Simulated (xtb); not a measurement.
xtb input (GFN1-xTB):

```bash
xtb mol.xyz --gfn 1 --sp --chrg 1 --uhf 1
```
mol.xyz:
```
2

Rb    -0.00000000    -0.00000000    -2.26731938
I      0.00000000     0.00000000     1.58284561
```

End of the output:

```
         :::::::::::::::::::::::::::::::::::::::::::::::::::::
         ::                     SUMMARY                     ::
         :::::::::::::::::::::::::::::::::::::::::::::::::::::
         :: total energy              -3.835232578858 Eh    ::
         :: gradient norm              0.006116753527 Eh/a0 ::
         :: HOMO-LUMO gap              3.728220969160 eV    ::
         ::.................................................::
         :: SCC energy                -3.835130428010 Eh    ::
         :: -> electrostatic           0.079442501002 Eh    ::
         :: repulsion energy           0.000190497848 Eh    ::
         :: dispersion energy         -0.000292648696 Eh    ::
         :: halogen bond corr.         0.000000000000 Eh    ::
         :: add. restraining           0.000000000000 Eh    ::
         :: total charge               1.000000000000 e     ::
         :::::::::::::::::::::::::::::::::::::::::::::::::::::

           -------------------------------------------------
          |                Property Printout                |
           -------------------------------------------------

    * Orbital Energies and Occupations

         #    Occupation            Energy/Eh            Energy/eV
      -------------------------------------------------------------
         1        2.0000           -1.0497873             -28.5662
         2        1.9990           -0.6002279             -16.3330
         3        1.5005           -0.5936244             -16.1533
         4        1.5005           -0.5936244             -16.1533 (HOMO)
         5                         -0.4566148             -12.4251 (LUMO)
         6                         -0.3140994              -8.5471
         7                         -0.3140994              -8.5471
         8                         -0.2425551              -6.6003
         9                         -0.2345950              -6.3837
        10                         -0.2345950              -6.3837
        11                         -0.2230618              -6.0698
        12                         -0.2230618              -6.0698
        13                         -0.1917763              -5.2185
      -------------------------------------------------------------
                  HL-Gap            0.1370096 Eh            3.7282 eV
             Fermi-level           -0.5593711 Eh          -15.2213 eV

  Mulliken/CM5 charges         n(s)   n(p)   n(d)
     1Rb    0.83266  0.84611   0.023  0.144  0.000
     2I     0.16734  0.15389   1.997  4.836 -0.000

Wiberg/Mayer (AO) data.
largest (>0.10) Wiberg bond orders for each atom

 ---------------------------------------------------------------------------
     #   Z sym  total        # sym  WBO       # sym  WBO       # sym  WBO
 ---------------------------------------------------------------------------
Note: The following floating-point exceptions are signalling: IEEE_DENORMAL
normal termination of xtb
     1  37 Rb   0.304 --     2 I    0.304
     2  53 I    0.304 --     1 Rb   0.304
 ---------------------------------------------------------------------------

Topologies differ in total number of bonds
Writing topology from bond orders to xtbtopo.mol

 dipole moment from electron density (au)
     X       Y       Z
   0.0000   0.0000  -3.5334  total (Debye):    8.981

           -------------------------------------------------
          | TOTAL ENERGY               -3.835232578858 Eh   |
          | GRADIENT NORM               0.006116753527 Eh/α |
          | HOMO-LUMO GAP               3.728220969160 eV   |
           -------------------------------------------------

------------------------------------------------------------------------
------------------------------------------------------------------------
 total:
 SCF:
```
